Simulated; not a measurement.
Question: Coulomb parameter of the 4f shell of the erbium ion Er+ in the model configuration [Xe] 4f10.5 6s1 6p1.5, as a second difference U = [E(n + 0.25) + E(n - 0.25) - 2 E(n)] / (0.25)^2 with all orbitals relaxed. "Bare": the charge of the atom changes with n. "Screened": the 6p shell takes up the change at fixed total charge, which measures U(4f,4f) + U(6p,6p) - 2 U(4f,6p). All-electron calculation, scalar-relativistic Kohn-Sham, PBE, spin-unpolarised, spherical densities, finite nucleus; Fermi nuclear charge, rms radius 5.2516 fm. Program: a radial shooting solver on a logarithmic mesh with Libxc functionals. Estimate both.

Answer: U(bare) = 17.793 eV, U(screened by 6p) = 9.937 eV, against the Slater integral F0(4f,4f) = 33.789 eV with frozen orbitals.

Time and hardware: 5 timed runs behind this took 0.15 to 0.16 s of wall time each (median 0.16 s), on one thread (processor not recorded).
